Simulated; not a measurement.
Bond length: PBE against PBE0 for 19 species with Si–H bonds (Å; each level at its own relaxed geometries; where no basis is named, def2-TZVP; DFT functionals carry a dispersion term only where D3 is named).

| species | quantity | PBE |
|---|---|---|
| disilylmethane, singlet | mean Si–H bond | 1.497 |
| tetrasilane (SMILES [SiH3][SiH2][SiH2][SiH3]), singlet | mean Si–H bond | 1.498 |
| germylsilane, singlet | mean Si–H bond | 1.496 |
| H7NSi3 (SMILES N1[SiH2][SiH2][SiH2]1), singlet | mean Si–H bond | 1.500 |
| [H5OSi2]+, singlet | mean Si–H bond | 1.482 |
| FHOSi2, bonds 1 F–Si, 1 H–Si, 2 O–Si (C1), singlet | mean Si–H bond | 1.552 |
| H6S2Si2 (SMILES [SiH3]SS[SiH3]), singlet | mean Si–H bond | 1.494 |
| [H7OSi2]+ (SMILES [SiH3][OH+][SiH3]), singlet | mean Si–H bond | 1.481 |
| H2O3Si2, bonds 2 H–Si, 6 O–Si, 1 Si–Si (D3h), singlet | mean Si–H bond | 1.475 |
| trisilane (SMILES [SiH3][SiH2][SiH3]), singlet | mean Si–H bond | 1.498 |
| SiH(Me)3 (SMILES C[SiH](C)C), singlet | mean Si–H bond | 1.504 |
| [GeH5Si]+, singlet | mean Si–H bond | 1.492 |
| [H9Si4]+, singlet | mean Si–H bond | 1.492 |
| disiloxane (SMILES [SiH3]O[SiH3]), singlet | mean Si–H bond | 1.495 |
| SiHCl3, singlet | mean Si–H bond | 1.479 |
| trisilylamine (SMILES [SiH3]N([SiH3])[SiH3]), singlet | mean Si–H bond | 1.497 |
| SiH2(Me)2 (SMILES C[SiH2]C), singlet | mean Si–H bond | 1.500 |
| disilazane (SMILES [SiH3]N[SiH3]), singlet | mean Si–H bond | 1.497 |
| Cl2H2OSi2, Cl[Si@@H]1O[Si@@H]1Cl (Cs), singlet | mean Si–H bond | 1.489 |

Question: Predict the sign and size of the difference between PBE and PBE0 for these rows.

Answer: Over these rows PBE lies above PBE0 in 19 and below it in 0. Mean signed difference +0.010 Å (median +0.010), mean absolute 0.010 Å. Range: +0.009 (disilylmethane, singlet) to +0.014 (FHOSi2, bonds 1 F–Si, 1 H–Si, 2 O–Si (C1), singlet); nearest: disilylmethane, singlet; tetrasilane (SMILES [SiH3][SiH2][SiH2][SiH3]), singlet; germylsilane, singlet; trisilane (SMILES [SiH3][SiH2][SiH3]), singlet; SiH(Me)3 (SMILES C[SiH](C)C), singlet; trisilylamine (SMILES [SiH3]N([SiH3])[SiH3]), singlet; SiH2(Me)2 (SMILES C[SiH2]C), singlet; disilazane (SMILES [SiH3]N[SiH3]), singlet.

```
species                                                       quantity    PBE   PBE0  PBE − PBE0
------------------------------------------------------  --------------  -----  -----  ----------
disilylmethane, singlet                                 mean Si–H bond  1.497  1.488      +0.009
tetrasilane (SMILES [SiH3][SiH2][SiH2][SiH3]), singlet  mean Si–H bond  1.498  1.489      +0.009
germylsilane, singlet                                   mean Si–H bond  1.496  1.487      +0.009
trisilane (SMILES [SiH3][SiH2][SiH3]), singlet          mean Si–H bond  1.498  1.488      +0.009
SiH(Me)3 (SMILES C[SiH](C)C), singlet                   mean Si–H bond  1.504  1.495      +0.009
trisilylamine (SMILES [SiH3]N([SiH3])[SiH3]), singlet   mean Si–H bond  1.497  1.487      +0.009
SiH2(Me)2 (SMILES C[SiH2]C), singlet                    mean Si–H bond  1.500  1.491      +0.009
disilazane (SMILES [SiH3]N[SiH3]), singlet              mean Si–H bond  1.497  1.487      +0.009
H7NSi3 (SMILES N1[SiH2][SiH2][SiH2]1), singlet          mean Si–H bond  1.500  1.490      +0.010
[H5OSi2]+, singlet                                      mean Si–H bond  1.482  1.472      +0.010
H6S2Si2 (SMILES [SiH3]SS[SiH3]), singlet                mean Si–H bond  1.494  1.484      +0.010
[H7OSi2]+ (SMILES [SiH3][OH+][SiH3]), singlet           mean Si–H bond  1.481  1.472      +0.010
[H9Si4]+, singlet                                       mean Si–H bond  1.492  1.482      +0.010
disiloxane (SMILES [SiH3]O[SiH3]), singlet              mean Si–H bond  1.495  1.485      +0.010
SiHCl3, singlet                                         mean Si–H bond  1.479  1.469      +0.010
H2O3Si2, bonds 2 H–Si, 6 O–Si, 1 Si–Si (D3h), singlet   mean Si–H bond  1.475  1.463      +0.011
[GeH5Si]+, singlet                                      mean Si–H bond  1.492  1.481      +0.011
Cl2H2OSi2, Cl[Si@@H]1O[Si@@H]1Cl (Cs), singlet          mean Si–H bond  1.489  1.478      +0.011
FHOSi2, bonds 1 F–Si, 1 H–Si, 2 O–Si (C1), singlet      mean Si–H bond  1.552  1.538      +0.014
```

PBE0 is itself an approximate functional, so these are differences between two approximations. How the rows were picked: each rests on the lowest structure that PBE0 found for a species, here main-group singlets alone whose bonds of this kind lie within 0.06 Å of each other, and only if it has the bonds drawn (isomer and cluster sets apart). 20 such values of this class stand on points that pass the checks (modes over 15 cm⁻¹, clear bonding, no singlet with degenerate open orbitals and, where defined, T1 under 0.022 for singlets or 0.03 for open shells and <S²> within 0.1 of the pure value); species with a large T1 in CCSD(T) are not taken. For 20 of them PBE reaches like points (same bonds, angles within 12°, torsions within 30°, angle sums at three-coordinate atoms within 8°) that pass too. These 19, one a species, are a random draw from those not tabulated elsewhere. Differences are taken before rounding.
